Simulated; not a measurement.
A set of 12 reactions (isomerisation), with CCSD(T)/CBS values in kJ/mol:

| reaction | ΔE |
| --- | --- |
| `C=C=C(O)[SiH2]O` → `C=C1C[SiH](O)O1` | -211.6 |
| `OC(F)C1C=C1` → `COC1=C(F)C1` | 116.8 |
| `N=C[S][SnH3]` → `C[S][Sn][NH2]` | -208.7 |
| `BC(C)O[SiH3]` → `B[SiH2]COC` | 170.5 |
| `C=C1C[SiH2]1` → `C[SiH]1C=C1` | -54.6 |
| `CNC(O)(F)F` → `COC(N)(F)F` | 17.9 |
| `C=C[O][SnH3]` → `[CH3][SnH2][CH]=O` | 17.4 |
| `CC1(C)CC1` → `C=CC(C)C` | -17.6 |
| `[SiH3]BCS[SiH3]` → `B[SiH](S)[SiH2]C` | -53.9 |
| `FCOC1=C[SiH2]1` → `CC1(F)[SiH2]C1=O` | 15.3 |
| `OBC(F)[SiH3]` → `FBOC[SiH3]` | -146.9 |
| `[SiH3]/N=[CH]\[GeH3]` → `[SiH3][GeH]1[CH2][NH]1` | 34.8 |

Program: an electronic-structure code. Geometries: PBE0-D4/def2-TZVP. ΔE: electronic, gas phase. CCSD(T)/CBS is the MP2 limit (def2-TZVPP, def2-QZVPP) plus CCSD(T) − MP2 in def2-TZVPP, frozen cores. DFT in def2-TZVPP. B3LYP here is the variant with VWN-RPA as its local correlation; programs differ in this. def2 core potentials past Kr. For Ge, Sn outer-core shells are correlated without core-valence functions, which leaves a few kJ/mol of doubt a bond. Scalar relativity is left out up to krypton. One conformer a species, not always the lowest.

(1) Give the mean, mean absolute and largest difference (level minus CCSD(T)/CBS, kJ/mol) for: PBE-D4, r2SCAN-D4, ωB97M-V, r2SCAN, B3LYP, HF/def2-TZVPP, MP2/def2-TZVPP, SCS-MP2/def2-TZVPP, CCSD/def2-TZVPP, CCSD(T)/def2-TZVPP, MP2/def2-QZVPP, SCS-MP2/def2-QZVPP, HF/CBS(def2), CCSD/CBS(def2). (Estimate.)

The largest T1 diagnostic in the set is 0.016, for `CC1(F)[SiH2]C1=O` (customary mark 0.02).

CCSD(T)/CBS is a level of theory with its own doubt, and the functionals carry their triple-zeta basis error, so these figures describe this set and don't rank the functionals.

## Answers

(1) The calculation gave: 
```
             level  mean  mean absolute  largest
            PBE-D4  -4.0           12.5    -28.0
         r2SCAN-D4  -1.1            6.2    -15.5
           ωB97M-V   2.1            4.0     10.9
            r2SCAN  -1.1            6.3    -15.8
             B3LYP   0.1            7.8    -22.1
     HF/def2-TZVPP   9.1           14.8     58.0
    MP2/def2-TZVPP  -0.2            5.1     13.0
SCS-MP2/def2-TZVPP   1.5            4.7     11.9
   CCSD/def2-TZVPP   2.1            4.1     13.6
CCSD(T)/def2-TZVPP   1.2            3.5     16.5
    MP2/def2-QZVPP  -0.9            6.2    -14.7
SCS-MP2/def2-QZVPP   1.0            4.5      8.8
      HF/CBS(def2)   9.1           15.3     59.4
    CCSD/CBS(def2)   0.8            2.0      6.5
```

Wall times of runs on species here (9 to 15 atoms): PBE-D4/def2-TZVPP single point (24 runs), 0.8 to 4.2 s each; r2SCAN-D4/def2-TZVPP single point (24 runs), 1.3 to 8 s each; B97M-V/def2-TZVPP single point (7 runs), 8 to 14 s each; MP2/def2-QZVPP single point (24 runs), 6 to 46 s each; PBE0-D4/def2-TZVP relaxation (24 runs), 9 s to 2.4 min each; CCSD(T)/def2-TZVPP single point (24 runs), 38 s to 19 min each. They ran on 2 to 4 threads of various AMD EPYC, Arm Neoverse and Intel Xeon processors (where recorded). Some hosts were shared, so the times are rough. The program was a development build.
